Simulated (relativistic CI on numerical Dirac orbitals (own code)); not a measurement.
**Calculated levels, I III**

These numbers are calculated, not measured: Dirac-Coulomb-Breit CI, orbitals from a KLI potential per configuration, QED by a radiative potential, valence Slater integrals scaled by 0.85, P86 correlation estimate, and configurations built on the next ion tied to the tabulated ionisation energy (semi-empirical) (own radial code, finite nucleus).

Configurations in the expansion (outside the closed core [Kr] 4d10): 5s²5p³, 5s²5p²5d, 5s²5p²6s, 5s²5p²6p, 5s²5p²6d, 5s²5p²7s, 5s²5p²5f, 5s²5p²6f, 5s5p⁴, 5p⁵, 5s²5p5d², 5s5p³5d, 5s²5p4f², 5s²5p²4f, 5s5p³5f, 5s²5p²7p, 5s²5p5f², 5s²5p²5g, 5s²5p²7d, 5p³5d², 5s²5p²7f, 5s5p³6s, 5s²5p4f5d, 5s5p²6s². Levels of other configurations are missing.

The lowest level is 5s²5p³ ⁴S°3/2, with 87 % of that term; Hund's rules for 5s²5p³ give ⁴S° with J = 3/2, in agreement.

| No. | Configuration | Term | J | E (eV) | % | Landé g | jj configuration (%) |
| --- | --- | --- | --- | --- | --- | --- | --- |
| 1 | 5s²5p³ | ⁴S° | 3/2 | 0.0000 | 87 | 1.917 | 5p3/2 (52) |
| 2 | 5s²5p³ | ²D° | 3/2 | 1.4339 | 76 | 0.959 | 5p1/2 5p3/2^2 (59) |
| 3 | 5s²5p³ | ²D° | 5/2 | 1.8272 | 97 | 1.200 | 5p1/2 5p3/2^2 (97) |
| 4 | 5s²5p³ | ²P° | 1/2 | 2.9349 | 97 | 0.666 | 5p1/2 5p3/2^2 (97) |
| 5 | 5s²5p³ | ²P° | 3/2 | 3.5767 | 73 | 1.259 | 5p3/2^3 (87) |
| 6 | 5s5p⁴(3P)‡ | ⁴P | 5/2 | 10.9151 | 79 | 1.584 | 5s 5p3/2^2 (67) |
| 7 | 5s5p⁴(3P)‡ | ⁴P | 3/2 | 11.5586 | 78 | 1.710 | 5s 5p1/2 5p3/2^3 (63) |
| 8 | 5s5p⁴(3P)‡ | ⁴P | 1/2 | 11.8024 | 77 | 2.637 | 5s 5p3/2^2 (31) |
| 9 | 5s5p⁴(1D)‡ | ²D | 3/2 | 13.1352 | 28 | 0.896 | 5p1/2^2 5d3/2 (37) |
| 10 | 5s5p⁴(1D)‡ | ²D | 5/2 | 13.6013 | 48 | 1.189 | 5s 5p1/2 5p3/2^3 (45) |
| 11 | 5p²(3P)5d | ⁴F | 3/2 | 13.8034 | 66 | 0.592 | 5p1/2^2 5d3/2 (32) |
| 12 | 5p²(3P)5d | ⁴F | 5/2 | 13.9368 | 60 | 1.129 | 5p1/2^2 5d5/2 (39) |
| 13 | 5p²(3P)5d | ²P | 3/2 | 13.9944 | 50 | 1.137 | 5p1/2 5p3/2 5d3/2 (49) |
| 14 | 5p²(3P)5d | ²P | 1/2 | 14.2007 | 49 | 0.604 | 5p1/2 5p3/2 5d3/2 (59) |
| 15 | 5p²(3P)5d | ⁴F | 7/2 | 14.3420 | 80 | 1.266 | 5p1/2 5p3/2 5d5/2 (83) |
| 16 | 5p²(1D)5d | ²F | 5/2 | 14.5149 | 70 | 0.959 | 5p1/2 5p3/2 5d3/2 (76) |
| 17 | 5p²(3P)6s | ⁴P | 1/2 | 14.7302 | 52 | 1.629 | 5p1/2^2 6s (61) |
| 18 | 5p²(1D)5d | ²F | 7/2 | 14.7845 | 45 | 1.258 | 5p1/2 5p3/2 5d3/2 (45) |
| 19 | 5p²(3P)5d | ⁴F | 9/2 | 14.7910 | 87 | 1.307 | 5p1/2 5p3/2 5d5/2 (68) |
| 20 | 5p²(3P)5d | ⁴D | 3/2 | 14.9209 | 77 | 1.144 | 5p1/2 5p3/2 5d5/2 (32) |
| 21 | 5p²(3P)5d | ⁴D | 1/2 | 14.9580 | 43 | 1.022 | 5p1/2 5p3/2 5d5/2 (18) |
| 22 | 5p²(3P)5d | ⁴D | 5/2 | 15.1492 | 57 | 1.206 | 5p1/2 5p3/2 5d5/2 (54) |
| 23 | 5p²(3P)6s | ⁴P | 3/2 | 15.4967 | 93 | 1.706 | 5p1/2 5p3/2 6s (98) |
| 24 | 5p²(3P)6s | ²P | 1/2 | 15.8214 | 53 | 1.320 | 5p1/2 5p3/2 6s (55) |
| 25 | 5p²(3P)5d | ²F | 7/2 | 15.8216 | 42 | 1.237 | 5p3/2^2 5d5/2 (73) |
| 26 | 5s5p⁴(1S)‡ | ²S | 1/2 | 15.9742 | 25 | 1.468 | 5p3/2^2 5d5/2 (37) |
| 27 | 5p²(3P)6s | ⁴P | 5/2 | 16.0115 | 78 | 1.518 | 5p1/2 5p3/2 6s (76) |
| 28 | 5p²(3P)6s | ²P | 3/2 | 16.2429 | 46 | 1.135 | 5p1/2 5p3/2 6s (68) |
| 29 | 5p²(1D)5d | ²G | 7/2 | 16.4922 | 79 | 0.948 | 5p1/2 5p3/2 5d3/2 (30) |
| 30 | 5p²(1D)5d | ²G | 9/2 | 16.6864 | 87 | 1.139 | 5p3/2^2 5d5/2 (67) |
| 31 | 5p²(3P)5d | ⁴P | 5/2 | 16.7571 | 67 | 1.526 | 5p1/2 5p3/2 5d3/2 (25) |
| 32 | 5p²(3P)5d | ²D | 3/2 | 16.8997 | 67 | 0.950 | 5p1/2 5p3/2 5d5/2 (42) |
| 33 | 5p²(3P)5d | ⁴P | 3/2 | 16.9941 | 58 | 1.563 | 5p1/2 5p3/2 5d3/2 (45) |
| 34 | 5p²(3P)5d | ⁴P | 1/2 | 17.1298 | 57 | 2.162 | 5p1/2 5p3/2 5d3/2 (66) |
| 35 | 5p²(3P)5d | ²D | 5/2 | 17.3436 | 48 | 1.219 | 5p1/2 5p3/2 5d5/2 (26) |
| 36 | 5p²(3P)6p | ⁴D° | 1/2 | 17.3554 | 49 | 0.815 | 5p1/2^2 6p1/2 (84) |
| 37 | 5p²(1D)6s | ²D | 5/2 | 17.6125 | 51 | 1.183 | 5p3/2^2 6s (48) |
| 38 | 5p²(1D)6s | ²D | 3/2 | 17.7331 | 56 | 1.064 | 5p3/2^2 6s (52) |
| 39 | 5p²(3P)6p | ⁴D° | 3/2 | 17.7812 | 52 | 1.335 | 5p1/2^2 6p3/2 (77) |
| 40 | 5p²(1D)5d | ²P | 1/2 | 17.8551 | 69 | 1.135 | 5p3/2^2 5d3/2 (47) |
| 41 | 5p²(3P)6p | ²S° | 1/2 | 18.0221 | 48 | 1.250 | 5p1/2 5p3/2 6p1/2 (78) |
| 42 | 5p²(1D)5d | ²P | 3/2 | 18.1905 | 47 | 1.285 | 5p3/2^2 5d5/2 (36) |
| 43 | 5p²(3P)5d | ²F | 7/2 | 18.3273 | 88 | 1.134 | 5p3/2^2 5d3/2 (53) |
| 44 | 5p²(3P)6p | ⁴D° | 3/2 | 18.3514 | 39 | 1.306 | 5p1/2 5p3/2 6p1/2 (81) |
| 45 | 5p²(1D)5d | ²F | 5/2 | 18.3892 | 45 | 1.038 | 5p3/2^2 5d3/2 (35) |
| 46 | 5p²(3P)6p | ⁴D° | 5/2 | 18.4709 | 81 | 1.392 | 5p1/2 5p3/2 6p3/2 (89) |
| 47 | 5p²(3P)6p | ⁴P° | 1/2 | 18.6643 | 76 | 2.331 | 5p1/2 5p3/2 6p3/2 (74) |
| 48 | 5p²(3P)6p | ²D° | 3/2 | 18.6738 | 57 | 1.275 | 5p1/2 5p3/2 6p3/2 (86) |
| 49 | 5p²(3P)6p | ²D° | 5/2 | 18.7961 | 45 | 1.328 | 5p1/2 5p3/2 6p1/2 (69) |
| 50 | 5p²(1D)5d | ²D | 3/2 | 18.8953 | 59 | 0.886 | 5p3/2^2 5d3/2 (30) |
| 51 | 5p²(1D)5d | ²D | 5/2 | 18.9172 | 72 | 1.187 | 5p3/2^2 5d5/2 (37) |
| 52 | 5p²(3P)6p | ⁴D° | 7/2 | 18.9833 | 81 | 1.378 | 5p1/2 5p3/2 6p3/2 (74) |
| 53 | 5p²(3P)6p | ⁴P° | 3/2 | 19.0591 | 45 | 1.700 | 5p1/2 5p3/2 6p1/2 (50) |
| 54 | 5p²(3P)6p | ²P° | 3/2 | 19.3088 | 68 | 1.204 | 5p1/2 5p3/2 6p3/2 (68) |
| 55 | 5p²(1S)6s | ²S | 1/2 | 19.3847 | 55 | 1.860 | 5p3/2^2 6s (54) |
| 56 | 5p²(3P)6p | ²D° | 5/2 | 19.4475 | 49 | 1.257 | 5p1/2 5p3/2 6p3/2 (67) |
| 57 | 5p²(3P)6p | ²P° | 1/2 | 19.5503 | 77 | 0.840 | 5p1/2 5p3/2 6p3/2 (61) |
| 58 | 5p²(1S)5d | ²D | 3/2 | 19.7213 | 73 | 0.906 | 5p3/2^2 5d3/2 (51) |
| 59 | 5p²(1S)6s | ²S | 1/2 | 19.8710 | 35 | 1.668 | 5p3/2^2 6s (33) |
| 60 | 5p²(1S)5d | ²D | 5/2 | 19.9252 | 64 | 1.181 | 5p3/2^2 5d5/2 (67) |
| 61 | 5s5p⁴(3P)‡ | ²P | 3/2 | 20.0749 | 42 | 1.162 | 5s 5p1/2 5p3/2^3 (42) |
| 62 | 5p²(1D)6p | ²D° | 5/2 | 20.4219 | 61 | 1.221 | 5p3/2^2 6p3/2 (66) |
| 63 | 5p²(1D)6p | ²D° | 3/2 | 20.4458 | 48 | 1.122 | 5p3/2^2 6p1/2 (75) |
| 64 | 5p²(3P)4f | ⁴G° | 5/2 | 20.4751 | 57 | 0.761 | 5p1/2^2 4f5/2 (68) |
| 65 | 5p²(1D)6p | ²F° | 5/2 | 20.5862 | 59 | 0.999 | 5p3/2^2 6p1/2 (76) |
| 66 | 5p²(3P)4f | ⁴G° | 7/2 | 20.5943 | 29 | 1.146 | 5p1/2^2 4f7/2 (59) |
| 67 | 5p²(1D)6p | ²F° | 7/2 | 20.6464 | 67 | 1.177 | 5p3/2^2 6p3/2 (64) |
| 68 | 5p²(1D)6p | ²P° | 1/2 | 20.7822 | 91 | 0.760 | 5p3/2^2 6p3/2 (54) |
| 69 | 5s5p⁴(3P)‡ | ²P | 1/2 | 20.8295 | 45 | 1.170 | 5s 5p3/2^4 (38) |
| 70 | 5p²(3P)4f | ⁴G° | 9/2 | 21.1916 | 70 | 1.196 | 5p1/2 5p3/2 4f7/2 (77) |

Energies count from the lowest computed level; ° marks odd parity. Percentages are summed over parent terms; the parents shown are those of the largest component, closed shells are left out there. Filled j subshells are mostly left out of the jj labels. ‡ marks configurations that were not tied to measured data.

The mean weight of the leading LS term, summed over parents, in these 70 levels is 62 %, and that of the leading jj configuration (from the same eigenvectors) 58 %.

Configurations that consist of the next ion and one excited electron were tied to the tabulated ionisation energy; Rydberg ones are usually within 1,000 to 3,000 cm⁻¹ and the lowest ones within about 6,000 (9,000 in d shells), while levels on excited terms of the next ion carry the error of that term, and the other configurations can be misplaced by 10,000 cm⁻¹ or more. Rates follow the energies as ν³ (E1, M1) or ν⁵ (E2), so rates, branching and lifetimes can be off by large factors. The fine structure of a lone outer electron comes out too small, for d and f at times inverted, and misplaced configurations move strength between like terms.

LS names give the leading component of a level, which can be under half, so a name can repeat, a term be missing and a line seem to break the LS rules.

Time and hardware: the run behind this needed 5.4 s of wall time on one thread (processor not recorded).
